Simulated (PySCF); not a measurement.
Isomers of C7H5NO2.

All values: PBE0/pcSseg-1 (PySCF) at GFN2-xTB geometries, gas phase, one conformer each.

Question: Rank by the lowest IAO charge on any atom, lowest value first.
A. `[OH:1][c:2]1[cH:3][cH:4][c:5]2[o:6][n:7][cH:8][c:9]2[cH:10]1` with H–O1–C2–C3 180°
B. `[cH:1]1[cH:2][o:3][c:4](-[c:5]2[cH:6][o:7][cH:8][n:9]2)[cH:10]1` with O3–C4–C5–C6 0°
C. `[CH3:1][C:2]1([C:3]#[N:4])[C:5](=[O:6])[CH:7]=[CH:8][C:9]1=[O:10]` with C1–C2–C5–O6 -40°, C2–C5–C7–C8 -10°, C7–C8–C9–O10 -168°, C1–C2–C9–C8 -139°
D. `[CH2:1]=[N:2][C:3]1=[CH:4][C:5](=[O:6])[C:7](=[O:8])[CH:9]=[CH:10]1` with C1–N2–C3–C4 63°

Answer: A (-0.475 e), C (-0.409 e), D (-0.374 e), B (-0.318 e).

Question: Rank by dipole moment, highest first.
A. `[CH3:1][C:2]1([C:3]#[N:4])[C:5](=[O:6])[CH:7]=[CH:8][C:9]1=[O:10]` with C1–C2–C5–O6 -40°, C2–C5–C7–C8 -10°, C7–C8–C9–O10 -168°, C1–C2–C9–C8 -139°
B. `[cH:1]1[cH:2][o:3][c:4](-[c:5]2[cH:6][o:7][cH:8][n:9]2)[cH:10]1` with O3–C4–C5–C6 0°
C. `[OH:1][c:2]1[cH:3][cH:4][c:5]2[o:6][n:7][cH:8][c:9]2[cH:10]1` with H–O1–C2–C3 180°
D. `[CH2:1]=[N:2][C:3]1=[CH:4][C:5](=[O:6])[C:7](=[O:8])[CH:9]=[CH:10]1` with C1–N2–C3–C4 63°

Answer: D (6.88 D), A (4.10 D), C (3.46 D), B (0.79 D).

Question: Rank by HOMO energy, highest first.
A. `[CH2:1]=[N:2][C:3]1=[CH:4][C:5](=[O:6])[C:7](=[O:8])[CH:9]=[CH:10]1` with C1–N2–C3–C4 63°
B. `[CH3:1][C:2]1([C:3]#[N:4])[C:5](=[O:6])[CH:7]=[CH:8][C:9]1=[O:10]` with C1–C2–C5–O6 -40°, C2–C5–C7–C8 -10°, C7–C8–C9–O10 -168°, C1–C2–C9–C8 -139°
C. `[OH:1][c:2]1[cH:3][cH:4][c:5]2[o:6][n:7][cH:8][c:9]2[cH:10]1` with H–O1–C2–C3 180°
D. `[cH:1]1[cH:2][o:3][c:4](-[c:5]2[cH:6][o:7][cH:8][n:9]2)[cH:10]1` with O3–C4–C5–C6 0°

Answer: D (-6.15 eV), C (-6.75 eV), A (-7.18 eV), B (-8.09 eV).

All values together:

| SMILES | μ (D) | HOMO (eV) | LUMO (eV) | lowest IAO charge (e) | highest IAO charge (e) | lowest Hirshfeld charge (e) | highest Hirshfeld charge (e) |
| --- | --- | --- | --- | --- | --- | --- | --- |
| c1coc(-c2cocn2)c1 | 0.79 | -6.15 | -0.73 | -0.318 (N) | +0.187 (H) | -0.187 (N) | +0.088 (C) |
| Oc1ccc2oncc2c1 | 3.46 | -6.75 | -1.39 | -0.475 (O) | +0.365 (H) | -0.186 (O) | +0.183 (H) |
| CC1(C#N)C(=O)C=CC1=O | 4.10 | -8.09 | -3.38 | -0.409 (C) | +0.380 (C) | -0.210 (N) | +0.166 (C) |
| C=NC1=CC(=O)C(=O)C=C1 | 6.88 | -7.18 | -3.57 | -0.374 (O) | +0.314 (C) | -0.219 (O) | +0.140 (C) |

Conformers: `[cH:1]1[cH:2][o:3][c:4](-[c:5]2[cH:6][o:7][cH:8][n:9]2)[cH:10]1` with O3–C4–C5–C6 0°; `[OH:1][c:2]1[cH:3][cH:4][c:5]2[o:6][n:7][cH:8][c:9]2[cH:10]1` with H–O1–C2–C3 180°; `[CH3:1][C:2]1([C:3]#[N:4])[C:5](=[O:6])[CH:7]=[CH:8][C:9]1=[O:10]` with C1–C2–C5–O6 -40°, C2–C5–C7–C8 -10°, C7–C8–C9–O10 -168°, C1–C2–C9–C8 -139°; `[CH2:1]=[N:2][C:3]1=[CH:4][C:5](=[O:6])[C:7](=[O:8])[CH:9]=[CH:10]1` with C1–N2–C3–C4 63°.

Run times: 4 timed runs behind this (PBE0/pcSseg-1 NMR shielding; inputs of 15 atoms) took 26 to 43 s of wall time each, on one thread of AMD EPYC 7B13 (where recorded). Some hosts were shared with other jobs.
